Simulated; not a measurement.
Input for the program: U-PBE/cc-pVTZ on FGaH4O (SMILES O.[F][GaH2]), a point of a bond scan (R = 3.631 Å).

Input:
```yaml
crystal:
  periodic: [false, false, false]
  atoms:
    - {symbol: Ga, position_ang: [0.35456496, -0.41925866, -0.04569609]}
    - {symbol: H, position_ang: [0.62777610, -1.19264869, 1.27827245]}
    - {symbol: H, position_ang: [1.26663665, -0.18702205, -1.29555498]}
    - {symbol: F, position_ang: [-3.18266060, -0.14716688, -0.81972367]}
    - {symbol: O, position_ang: [0.03842161, 1.62799176, 0.61154418]}
    - {symbol: H, position_ang: [-0.90847460, 1.59971507, 0.38587673]}
    - {symbol: H, position_ang: [0.44160570, 2.30195500, 0.05002015]}
basis:
  gaussian:
    orbitals: cc-pVTZ
hamiltonian:
  xc: {name: PBE}
magnetization: {spin_polarized: true, initial_magnetization: 0}
```

The head of its log:

```
WARN dft: RAYON_NUM_THREADS=1 ignored (pool sized by the plan → 1); use --threads N
Functional definition: PBE
integrals: 0.06 GiB planned
916 factors; their error is unknown
mean field: 0.58 GiB planned
mean field evaluation 1: about -57183.2820 eV, gradient 5.8e1 eV
mean field evaluation 2: about -56832.4323 eV, gradient 1.4e2 eV
```

**Question.** What total energy does the run end on?

**Answer.** -2101.8552 hartree. Its determinant has ⟨S²⟩ = 0.18, a mixture of spin states.
